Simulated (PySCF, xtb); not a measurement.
Ga(H)2(OH)(AsH3) (AsGaH6O), SMILES [AsH3].[OH][GaH2] (of its parts, which are bonded in the computed structure), neutral, multiplicity 1.

Harmonic wavenumbers (cm⁻¹) from GFN2-xTB run with xtb 6.7.1 at its own minimum, in rising order: 38, 83, 112, 150, 172, 191, 314, 324, 443, 492, 593, 711, 958, 1006, 1017, 1695, 1724, 1869, 1992, 2011, 3715.

Task: What does PBE0-D3(BJ)/def2-SVP in PySCF give at its own minimum? (The exact figures need the calculation; the answer reports its results.)

Result: 62, 112, 118, 205, 295, 329, 444, 494, 631, 665, 735, 811, 914, 1015, 1016, 1956, 1990, 2254, 2291, 2307, 3917. Paired by order, the mean absolute difference is 145 cm⁻¹ and the zero-point energies are 28.0 and 32.2 kcal/mol.
